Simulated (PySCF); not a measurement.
# How methods differ on the ionisation energy of Ra⁷⁴⁺

Ra⁷⁴⁺ [Ne] 3s2 3p2 (3P) → Ra⁷⁵⁺ [Ne] 3s2 3p1 (2P), as a difference of total energies. Computed with PySCF 2.14 in an uncontracted even-tempered set (16 s from 25 bohr⁻², ratio 2.5; 10 p from 32 bohr⁻², ratio 2.5; 4 d from 120 bohr⁻², ratio 2.7; 4 f from 180 bohr⁻², ratio 2.7), with the non-relativistic Hamiltonian (point nucleus). Correlated levels: outer shells: 1s2 frozen; virtual orbitals above 40 to 60 times the deepest correlated orbital energy dropped. The calculations carry no spin-orbit coupling.

```csv
method,ionisation energy (eV)
UHF,9133.4
MP2 (outer shells),9133.2
SCS-MP2 (outer shells),9132.8
CCSD (outer shells),9132.4
CCSD(T) (outer shells),9132.4
```

Spin-orbit coupling is strong in these open shells (close to jj coupling). The scalar numbers leave it out and a first-order estimate fails, so it can dominate the gap to the real levels.

The gap to the reference is mostly relativistic.

For comparison: 10190 ± 90 eV (theoretical estimate listed by NIST; NIST Atomic Spectra Database, ionization energies).
